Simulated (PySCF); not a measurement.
The PySCF input:
```python
from pyscf import gto, scf

mol = gto.Mole()
mol.atom = '''
    C     0.685555    0.025060   -0.033260
    O    -0.671254   -0.121865   -0.005443
    H    -1.098199    0.739235   -0.058755
    H     1.128206    0.974578    0.202513
    H     1.226693   -0.889257    0.099351
'''
mol.basis = 'pcseg-1'
mol.charge = 0
mol.spin = 1
mol.verbose = 4
mol.build()

mf = scf.UHF(mol)
mf.kernel()
```

Question: What does this run give for the nuclear repulsion energy, number of basis functions, <S^2>, total energy, HOMO energy?

Answer: 
| Quantity | Value |
|---|---|
| nuclear repulsion energy | 35.3490 Eh |
| number of basis functions | 43 |
| <S^2> | 0.760 |
| total energy | -114.384679 Ha |
| HOMO energy | -9.07 eV |

These values belong to the state on which the SCF converged, which isn't shown to be the lowest.
